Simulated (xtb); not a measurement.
CH9NO2Si2, SMILES N([SiH3])C[SiH](O)O. All values are semi-empirical tight-binding results from xtb (GFN2-xTB unless named), good for trends rather than for accurate numbers. Geometry optimised at GFN2-xTB. The structure was generated by enumeration, and PubChem lists no compound with its InChIKey, so it may never have been made. One conformer was computed; it need not be the lowest.

Estimate the properties. (Estimate from the structure and the level; the computed values follow.)


The orbital gap is 4.93 eV and the dipole moment is 1.03 D. The zero-point energy is 64.6 kcal/mol, the G − E(el) at 298.15 K (modified RRHO) is 42.5 kcal/mol and the static polarisability (D4 model) comes out as 92.3 bohr³. The solvation energy, GFN2-xTB/ALPB(water) is -7.4 kcal/mol and the solvation energy, GFN2-xTB/ALPB(ether) is -9.6 kcal/mol.
